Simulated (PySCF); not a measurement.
What settings do to a single point of [Ce(CN)3]+

The sound run of [Ce(CN)3]+ (singlet) uses PySCF 2.14.0, RKS PBE, Ce lcecp-2-SVP with ECP46, C def2-SVP, N def2-SVP; non-relativistic Hamiltonian with scalar-relativistic core potentials where named; density fitting; no spin-orbit coupling, grid (50, 194), threshold 1e-8 Eh and 55 cycles, at the relaxed geometry:

```xyz
7

Ce    0.0000    0.0000   -0.8835
C     2.0833    0.0000    0.0274
N     3.1462    0.0000    0.5544
C    -1.0417    1.8042    0.0274
N    -1.5731    2.7246    0.5544
C    -1.0416   -1.8042    0.0274
N    -1.5731   -2.7247    0.5544
```

There Ce1 has a Mulliken charge of 1.67 e and the dipole about the centre of mass is 6.39 D. Each run below changes one thing and starts from free metal ions and neutral atoms unless it says otherwise; with 55 cycles, smearing, a level shift and second-order steps follow where DIIS fails, and their cycles count. Energy shifts count from the sound run. On f atoms grids over 110 angular points are at least (60, 302).

```csv
change,outcome,cycles,energy shift (eV),largest force component (eV/Å),charge on Ce1 (e),dipole about the centre of mass (D)
"spin (2S) set to 8, limit 63 cycles",not converged,44,–,–,–,–
threshold 1e-06,converged,11,0.0000,0.01,1.67,6.40
start from a density of up to 30 smeared cycles (not counted),converged,10,0.0000,0.00,1.67,6.39
"N3 put 0.8 Å from Ce1, limit 60 cycles",not converged,60,–,–,–,–
```

(1) How does the run with this change end: all coordinates × 1.05?

Forces carry noise of the integration grid, about 0.01 to 0.03 eV/Å.

Results:

(1) outcome converged, cycles 15, energy shift (eV) 0.76, largest force component (eV/Å) 4.60, charge on Ce1 (e) 1.72, dipole about the centre of mass (D) 6.62.

Timing: 7 timed runs behind this (inputs of 7 atoms; 2 unconverged or failed) lasted 5.2 to 93 s of wall time each (median 14 s), on 2 threads of Arm Neoverse V2. The hosts were shared with other jobs, which can slow a run.
